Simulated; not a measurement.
cis-NiMe2(NCMe)2 (C6H12N2Ni) was relaxed with r2SCAN-D4 (def2-SVP) in these states: neutral singlet, neutral triplet. The geometries follow in no particular order.

A:

| atom | x (Å) | y (Å) | z (Å) |
| --- | --- | --- | --- |
| Ni1 | -0.7247 | -0.1814 | 0.4739 |
| C2 | -2.2561 | -1.3462 | 0.3470 |
| H3 | -3.1138 | -0.7598 | -0.0343 |
| H4 | -2.5567 | -1.7801 | 1.3149 |
| H5 | -2.0635 | -2.1721 | -0.3622 |
| C6 | -1.4966 | 0.4122 | 2.1386 |
| H7 | -2.5969 | 0.3714 | 2.1717 |
| H8 | -1.1765 | 1.4463 | 2.3627 |
| H9 | -1.1126 | -0.2446 | 2.9429 |
| N10 | 0.7354 | 0.9156 | 0.7481 |
| C11 | 1.6563 | 1.5885 | 0.9901 |
| C12 | 2.7927 | 2.4217 | 1.3268 |
| H13 | 3.5690 | 2.3547 | 0.5491 |
| H14 | 3.2311 | 2.1023 | 2.2857 |
| H15 | 2.4838 | 3.4748 | 1.4214 |
| N16 | -0.1140 | -0.7640 | -1.1672 |
| C17 | 0.2055 | -1.1276 | -2.2281 |
| C18 | 0.5643 | -1.5856 | -3.5549 |
| H19 | 1.5136 | -1.1328 | -3.8802 |
| H20 | -0.2190 | -1.3120 | -4.2797 |
| H21 | 0.6787 | -2.6811 | -3.5663 |

B:

Cartesian coordinates in Å:
```
Ni 0.4938 -0.2353 0.7919
C 1.2289 0.4683 2.4731
H 1.7220 1.4459 2.3279
H 1.9930 -0.2275 2.8701
H 0.4560 0.5984 3.2564
C 2.0463 -0.1707 -0.4633
H 2.6200 0.7610 -0.3246
H 1.7446 -0.2572 -1.5234
H 2.7033 -1.0257 -0.2128
N -0.4751 -1.6654 -0.1213
C -0.8337 -2.6025 -0.7168
C -1.2512 -3.7694 -1.4653
H -2.2756 -3.6338 -1.8447
H -1.2330 -4.6641 -0.8235
H -0.5797 -3.9396 -2.3221
N -0.5405 1.2753 0.2065
C -1.0203 2.2953 -0.0860
C -1.5885 3.5801 -0.4354
H -2.4168 3.4564 -1.1500
H -0.8208 4.2196 -0.8985
H -1.9728 4.0905 0.4618
```

Question: Judge from the bond lengths which geometry belongs to which state (an estimate).

Answer: A is the neutral singlet (Ni1–N10 1.847 Å, Ni1–N16 1.845 Å, Ni1–C6 1.929 Å); B is the neutral triplet (Ni1–N10 1.954 Å, Ni1–N16 1.922 Å, Ni1–C6 1.998 Å).

The restricted singlet is unstable towards broken spin symmetry in Hartree–Fock (as tested in another run); at r2SCAN-D4/def2-SVP this wasn't settled. At PBE0-D4/def2-TZVP a singlet lies 0.80 eV below the neutral triplet. The name describes the singlet; other states may take another shape.

Time and hardware: of two timed runs behind this (r2SCAN-D4/def2-SVP relaxation; inputs of 21 atoms), the shorter took 35 s of wall time and the longer 2.4 min, on 4 threads of AMD EPYC 7R13. Launch command: `dft run in.yaml --threads 4 --pin off --events-out ev --progress --plain --max-ram 9574MiB`. The hosts were shared with other jobs. The program was a development build.
